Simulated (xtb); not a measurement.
xtb was given this input:
```
$ xtb mol.xyz --gfn 0 --chrg 0 --uhf 0 --json

# file mol.xyz
4

Sb    -0.00424655    -0.01061037     0.90041461
Br     0.54273096    -2.14698769    -0.46015488
Br     1.59562012     1.54932591    -0.41163234
Br    -2.13216325     0.61312260    -0.44024549
```

### Question
What does this run give for the total energy, HOMO-LUMO gap, partial charges in atom order?

### Answer

- total energy: -13.6631 Eh
- HOMO-LUMO gap: 4.09 eV
- partial charges in atom order: Sb1 0.60, Br2 -0.20, Br3 -0.20, Br4 -0.20
